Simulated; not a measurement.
C$_{3}$H$_{3}$IS (`C=C=C(S)I`), charge 0, multiplicity 1.

Problem. Give a relaxed structure at PBE0-D4/def2-TZVP. (Estimate.)

Solution. The calculation gave: 
Cartesian coordinates in Å:
```
C 0.562 0.554 1.407
C 0.051 -0.050 0.374
C -0.454 -0.644 -0.660
S -0.504 -0.062 -2.315
I -1.345 -2.531 -0.449
H -0.035 1.220 2.025
H 1.601 0.410 1.690
H 0.124 1.103 -2.072
```
Point group Cs.

Wall time of a run on this molecule: PBE0-D4/def2-TZVP vibrational analysis, 2.5 min. It ran on 4 threads of Arm Neoverse V1. Shared host; development build.
